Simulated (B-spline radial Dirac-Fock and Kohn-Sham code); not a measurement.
**Dipole and non-dipole photoemission parameters of Ac³⁺ 4d3/2**

System: the Ac³⁺ ion in the configuration [Xe] 4f14 5d10 6s2 6p6; threshold 698.7 eV (orbital energy of the model). These are calculated numbers from a radial atomic solver; the model is Dirac-Hartree-Slater photoionisation with a Latter tail; cross sections with all multipoles, angular parameters from the dipole term and its interference with E2.

For linearly polarised light dσ/dΩ = σ/(4π) [1 + β P₂(cos θ) + (δ + γ cos²θ) sin θ cos φ], with θ from the polarisation vector and φ the angle between the beam and the projection of the electron momentum on the plane normal to the polarisation.

```csv
hν (eV),σ (kb),β,γ,δ
807,219,-0.442,-0.094,0.125
915,217,-0.174,-0.058,0.194
1000,210,0.051,0.064,0.164
1020,208,0.098,0.087,0.155
1253.6,177,0.514,0.191,0.069
1510,142,0.783,0.130,0.026
2000,92.6,1.062,-0.009,0.008
2110,84.4,1.102,-0.028,0.008
3120,39.2,1.305,-0.031,0.026
4790,?,?,?,?
7610,4.28,1.395,0.813,0.094
8047.8,3.65,1.389,0.895,0.100
9090,2.58,1.371,1.079,0.113
13500,0.780,1.281,1.718,0.166
```

Question: Give the values at 4790 eV.

Answer: σ = 14.6 kb, β = 1.400, γ = 0.249, δ = 0.056.
